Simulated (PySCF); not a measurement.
## GaH2(iPr): computed shieldings and shifts

GaH2(iPr), C3H9Ga, point group C1.

Geometry:
```csv
atom,x (Å),y (Å),z (Å)
Ga1,1.297,1.356,-0.036
H2,2.870,1.414,0.063
H3,0.481,2.708,-0.100
C4,0.287,-0.358,-0.046
C5,-0.666,-0.433,-1.237
C6,-0.464,-0.513,1.277
H7,1.025,-1.175,-0.127
H8,-0.138,-0.397,-2.204
H9,-1.392,0.398,-1.229
H10,-1.250,-1.371,-1.222
H11,-1.043,-1.455,1.298
H12,0.210,-0.532,2.149
H13,-1.187,0.306,1.436
```

GIAO calculations in PySCF 2.14 on the PBE0-D3(BJ)/def2-SVP structure: isolated species, non-relativistic, equivalent atoms averaged; basis pcSseg-1 (pcSseg-2 on Ga).

Question: Give the isotropic shieldings (ppm) with B3LYP, PBE, PBE0.

Answer: 
```json
{"atoms": "Ga1", "environment": "Ga bonded to C, 2 H", "B3LYP": "1080", "PBE": "1028", "PBE0": "1131"}
{"atoms": "C4", "environment": "carbon bonded to 2 C, Ga, H", "B3LYP": "154.4", "PBE": "153.4", "PBE0": "163.2"}
{"atoms": "C5/C6", "environment": "carbon bonded to C, 3 H", "B3LYP": "159.7", "PBE": "160.8", "PBE0": "165.5"}
{"atoms": "H2/H3", "environment": "hydrogen on a Ga bonded to C", "B3LYP": "25.06", "PBE": "24.55", "PBE0": "25.02"}
{"atoms": "H7", "environment": "hydrogen on a carbon bonded to 2 C, Ga", "B3LYP": "29.83", "PBE": "29.41", "PBE0": "29.77"}
{"atoms": "H8/H9/H10/H11/H12/H13", "environment": "hydrogen on a carbon bonded to C", "B3LYP": "30.19", "PBE": "30.00", "PBE0": "30.10"}
{"atoms": "HOMO–LUMO gap (eV)", "environment": "–", "B3LYP": "5.25", "PBE": "3.77", "PBE0": "5.72"}
```

Question: And the chemical shifts, against references computed in the same way?

Answer: 
```
                atoms  nucleus, reference  B3LYP   PBE  PBE0
                  Ga1  ⁷¹Ga, [Ga(H2O)6]3+    719   719   686
                   C4            ¹³C, TMS   24.9  26.7  21.2
                C5/C6            ¹³C, TMS   19.6  19.3  18.9
                H2/H3             ¹H, TMS   6.33  6.64  6.24
                   H7             ¹H, TMS   1.56  1.79  1.50
H8/H9/H10/H11/H12/H13             ¹H, TMS   1.19  1.20  1.17
```

Question: Which part of the shielding of Ga1 depends on the functional?

Answer: Diamagnetic: B3LYP 2641, PBE 2641, PBE0 2641 ppm; paramagnetic: B3LYP -1561, PBE -1613, PBE0 -1510 ppm. The diamagnetic part, set mainly by inner electrons, hardly moves; the paramagnetic part goes with low-lying magnetically allowed excitations and carries the spread.

Question: What couplings does PBE/pcJ-1 (pcSseg-1 on Ga) (without the spin–dipole term) give?

Answer: ¹J(C4,H7) = 123.3, ¹J(C5,H8) = 120.3, ¹J(C4,C5) = 27.4, ²J(H2,H3) = 36.9, ²J(H2,C4) = 16.0, ²J(H8,H9) = -12.4, ²J(C5,H7) = -3.0, ²J(C4,H8) = -2.1, ³J(H7,H8) = 8.0, ³J(C5,H11) = 7.4 Hz (averaged over equivalent pairs; isotopes ¹³C, ¹H).

Relativistic effects, spin–orbit coupling among them, are left out; they matter for Ga and for the light atoms bonded to it.

Wall time of the runs with 13 atoms in the input: B3LYP/pcSseg-1 Ga:pcSseg-2 NMR shielding, 15 s; PBE/pcSseg-1 Ga:pcSseg-2 NMR shielding, 21 s; PBE0/pcSseg-1 Ga:pcSseg-2 NMR shielding, 22 s; PBE/pcJ-1 Ga:pcSseg-1 indirect spin-spin coupling, 26 s. They ran on one thread of Arm Neoverse V1. This isn't a like-for-like benchmark. The hosts were shared, so the times are rough.
